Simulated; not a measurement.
Species: Md64+. Configuration: [Kr] 4d1.

Method: Dirac Kohn-Sham, relativistic LDA (MacDonald-Vosko exchange, VWN5 correlation), spin-unpolarised, spherical densities, finite nucleus; open shells fill j = l - 1/2 first; Fermi nuclear charge, rms radius 5.89 fm (estimated from 0.836 A^(1/3) + 0.57 fm); computed with a radial shooting solver on a logarithmic mesh with Libxc functionals.

Energy parts (eV):
| part | energy |
|---|---|
| total | -876744.88 |
| kinetic | 1156334.12 |
| electron-nucleus | -2172625.92 |
| Hartree | 147623.02 |
| exchange-correlation | -8076.10 |

Orbitals (lengths in bohr, moments of r in powers of bohr; <r^-3> diverges for s and p1/2; r(90%) holds 90 % of the orbital's charge):
| orbital | occ. | eigenvalue (eV) | <1/r> | <r^-3> | r(90%) |
|---|---|---|---|---|---|
| 1s1/2 | 2 | -148475.0 | 145.4 | - | 0.0222 |
| 2s1/2 | 2 | -31939.39 | 37.67 | - | 0.0780 |
| 2p1/2 | 2 | -31081.54 | 37.70 | - | 0.0668 |
| 2p3/2 | 4 | -25021.53 | 25.35 | 49410 | 0.0820 |
| 3s1/2 | 2 | -11043.69 | 13.76 | - | 0.187 |
| 3p1/2 | 2 | -10657.53 | 13.68 | - | 0.179 |
| 3p3/2 | 4 | -9177.263 | 10.39 | 13310 | 0.205 |
| 3d3/2 | 4 | -8594.589 | 10.27 | 2401 | 0.181 |
| 3d5/2 | 6 | -8306.354 | 9.676 | 1746 | 0.188 |
| 4s1/2 | 2 | -5271.046 | 6.519 | - | 0.360 |
| 4p1/2 | 2 | -5096.602 | 6.443 | - | 0.356 |
| 4p3/2 | 4 | -4589.263 | 5.287 | 4784 | 0.393 |
| 4d3/2 | 1 | -4331.472 | 5.170 | 870.9 | 0.381 |
| 4d5/2 | 0 | -4231.145 | 4.956 | 621.7 | 0.391 |

The highest occupied level is 4d3/2 at -4331.5 eV. The density falls to 0.001 e/bohr^3 at r = 0.73 bohr. The electron density at the nucleus is 1.302e+07 e/bohr^3. For comparison, the ionisation energy in NIST's Atomic Spectra Database is 4371 eV (theoretical). In exact Kohn-Sham theory the highest level is minus the ionisation energy, but local and semilocal functionals leave it too shallow, through self-interaction and a potential that decays too fast; potentials with the right tail come closer. Summed over all electrons, <r^2> = 1.055 bohr^2, which gives a Langevin (diamagnetic) susceptibility term of -0.836 x 10^-6 cm^3/mol.

Beside tabulated values, note that spin-unpolarised runs miss the spin-polarisation part of the exchange energy of open shells.

The calculation behind this took 0.08 s (wall time) on one thread (processor not recorded).
